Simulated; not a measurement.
# Four-centre ligand exchange

Start structure (BSiH5Cl2O, closed shell), relaxed at PBE0-D4/def2-TZVP:

| atom | x (Å) | y (Å) | z (Å) |
| --- | --- | --- | --- |
| B1 | -1.0476 | 1.5472 | -0.3216 |
| O2 | -0.1123 | 2.4970 | -0.4573 |
| Cl3 | -1.4515 | 0.5623 | -1.7071 |
| Cl4 | -1.8765 | 1.2819 | 1.2089 |
| H5 | 1.1549 | -0.3362 | 0.4164 |
| Si6 | 0.8837 | -1.7785 | 0.1822 |
| H7 | 0.0522 | 2.9894 | 0.3526 |
| H8 | 1.8150 | -2.5839 | 1.0132 |
| H9 | -0.5163 | -2.0859 | 0.5646 |
| H10 | 1.0983 | -2.0934 | -1.2517 |

The step: BHCl₂O ([OH][B]([Cl])[Cl]) + SiH₄ → BSiH₃Cl₂ ([SiH3][B]([Cl])[Cl]) + H₂O (still joined by a long B–O bond); bonds formed: B1–Si6, O2–H5; bonds broken: H5–Si6; bonds weakened to dative contacts: B1–O2. Computed with an electronic-structure code (basis: def2-TZVPP and def2-QZVPP); correlated methods freeze the cores. Extrapolation: Hartree–Fock as exp(−7.88 √X), correlation as X^−2.97. Energies below are by CCSD(T) at an estimated basis limit (MP2 extrapolated from triple and quadruple zeta, plus CCSD(T) − MP2 in triple zeta).

**Question.** What are the electronic barrier and the energy of the step, from the start structure to the end structure? (To be estimated.)

**Answer.** By the calculation: Barrier 239.1 kJ/mol; step energy 110.5 kJ/mol (uphill); reverse barrier, their difference, 128.6 kJ/mol. Barrier and step energy count from the start structure, the reverse barrier from the end structure.

The saddle point: One imaginary mode of 1371i cm⁻¹.
```
  pair  start (Å)  saddle (Å)  end (Å)
B1–Si6       3.88        2.22     2.02
 O2–H5       3.22        1.23     0.97
 B1–O2       1.34        1.55     1.67
H5–Si6       1.49        1.89     3.62
```

Zero-point energy (harmonic, PBE0-D4): ZPE is 140.8 kJ/mol at the start and 137.3 kJ/mol at the saddle, so the barrier goes from 239.1 to 235.5 kJ/mol.

No T1 diagnostic of these runs exceeds 0.012.

Labels in which every atom is bracketed show which atoms are joined, not bond orders.

For scale, one of the runs: CCSD(T)/def2-TZVPP, 258 basis functions, launched by `dft run in.yaml --threads 8 --pin off --events-out ev --progress --plain --max-ram 19148MiB`. Hardware: 8 CPU threads of an AMD EPYC 9R45, shared host. Wall time 26 s; peak host memory 5.6 GiB.
